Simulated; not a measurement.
Species: Rh13+. Configuration: [Ar] 3d10 4s2 4p2. Method: scalar-relativistic Kohn-Sham, PW91, spin-polarised, spherical densities, point nucleus; open shells are filled with parallel spins first (spin-orbit coupling, left out, can overturn this in heavy ions); computed with a radial shooting solver on a logarithmic mesh with Libxc functionals.

Radial electron density D(r) = 4 pi r^2 rho(r):

```
   r/bohr * D(r) (the largest magnitude, 70.9, reaches the edge; | marks zero)
 0.002709 |    *
 0.003472 |      *
 0.004485 |         *
 0.005747 |              *
 0.007423 |                   *
 0.009513 |                          *
  0.01229 |                                 *
  0.01587 |                                        *
  0.02034 |                                           *
  0.02628 |                                           *
  0.03367 |                                        *
  0.04349 |                                     *
  0.05618 |                                       *
    0.072 |                                               *
    0.093 |                                                      *
   0.1192 |                                                    *
    0.154 |                                         *
   0.1989 |                                   *
   0.2548 |                                       *
   0.3292 |                                          *
   0.4218 |                               *
   0.5449 |               *
   0.6983 |       *
    0.902 |    *
    1.165 |  *
    1.493 |*
    1.929 *
    2.472 *
```

D(r) has 3 maxima, at r = 0.0229, 0.102, 0.309 bohr, and minima at 0.0456, 0.200 bohr, inside which lie 2.02, 11.11 electrons.

The run behind this took 0.2 s (wall time) on one thread (processor not recorded).
